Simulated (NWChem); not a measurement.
```json
[
 {"": "A", "SMILES": "[CH3][In]([F])[CH3]", "formula": "C2H6FIn", "geometry optimised at": "PBE-D3(BJ)/def2-SVP"},
 {"": "B", "SMILES": "[Cl][InH2]", "formula": "InH2Cl", "geometry optimised at": "PBE0/def2-SVP"},
 {"": "C", "SMILES": "B(S)F", "formula": "BH2SF", "geometry optimised at": "PBE-D3(BJ)/def2-SVP"},
 {"": "D", "SMILES": "[CH3][Mg][Cl]", "formula": "CH3ClMg", "geometry optimised at": "PBE-D3(BJ)/def2-SVP"}
]
```

**Question.** Rank by dipole moment, lowest first, as NWChem gives it at HCTH/407/def2-SVP; def2 core potentials past Kr. Flexible species stand in one conformer each, which need not be the lowest.

**Answer.** C (1.55 D), D (2.12 D), B (2.69 D), A (3.47 D)
